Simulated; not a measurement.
C$_{2}$H$_{7}$B$_{2}$N. Charge 0, multiplicity 1. The bonds changed during the relaxation, so this is another structure than the one it started from. Geometry: relaxed with PBE0-D4/def2-TZVP. It is one conformer, not always the lowest.

```xyz
12

B     1.160   -0.580    0.479
C    -0.240   -0.093    0.511
N    -1.368   -0.825    0.764
B     0.790    0.269   -0.924
C    -0.327    1.179   -0.250
H     1.840    0.400   -0.074
H     1.821   -1.479    0.877
H    -1.272   -1.817    0.898
H    -2.223   -0.539    0.318
H     1.085    0.074   -2.061
H    -0.008    2.082    0.260
H    -1.258    1.331   -0.798
```

(1) What is the dipole moment at ωB97M-V/def2-TZVPP? (Estimate.)

(2) And with PBE, r2SCAN, B3LYP? (An estimate is asked.)

(3) Give the Mulliken charges with ωB97M-V, r2SCAN, PBE in def2-TZVPP. (Estimate.)

## Answers

(1) The program gave: 1.75 D, with components (-1.70, -0.41, -0.08) D in this frame, pointing from negative to positive charge.

(2) The calculation gave: PBE 1.88 D, r2SCAN 1.86 D, B3LYP 1.78 D.

(3) The program gave:
```json
{"atom": "B1", "ωB97M-V": "-0.23", "r2SCAN": "-0.14", "PBE": "-0.18"}
{"atom": "C2", "ωB97M-V": "0.12", "r2SCAN": "0.13", "PBE": "0.11"}
{"atom": "N3", "ωB97M-V": "-0.24", "r2SCAN": "-0.34", "PBE": "-0.27"}
{"atom": "B4", "ωB97M-V": "-0.15", "r2SCAN": "0.00", "PBE": "-0.06"}
{"atom": "C5", "ωB97M-V": "-0.27", "r2SCAN": "-0.16", "PBE": "-0.18"}
{"atom": "H6", "ωB97M-V": "0.09", "r2SCAN": "0.01", "PBE": "0.03"}
{"atom": "H7", "ωB97M-V": "0.12", "r2SCAN": "0.03", "PBE": "0.03"}
{"atom": "H8", "ωB97M-V": "0.13", "r2SCAN": "0.18", "PBE": "0.17"}
{"atom": "H9", "ωB97M-V": "0.12", "r2SCAN": "0.16", "PBE": "0.16"}
{"atom": "H10", "ωB97M-V": "0.11", "r2SCAN": "0.02", "PBE": "0.03"}
{"atom": "H11", "ωB97M-V": "0.12", "r2SCAN": "0.08", "PBE": "0.10"}
{"atom": "H12", "ωB97M-V": "0.09", "r2SCAN": "0.04", "PBE": "0.05"}
```

B3LYP here is the variant with VWN-RPA as its local correlation; programs differ in this.

Wall times of runs on this molecule (12 atoms): PBE0-D4/def2-TZVPP single point, 2.4 s; wB97M-V/def2-TZVPP single point, 10 s; PBE0-D4/def2-TZVP relaxation, 30 s. They ran on 4 threads of Arm Neoverse V1. The hosts were shared, so the times are rough. The program was a development build.
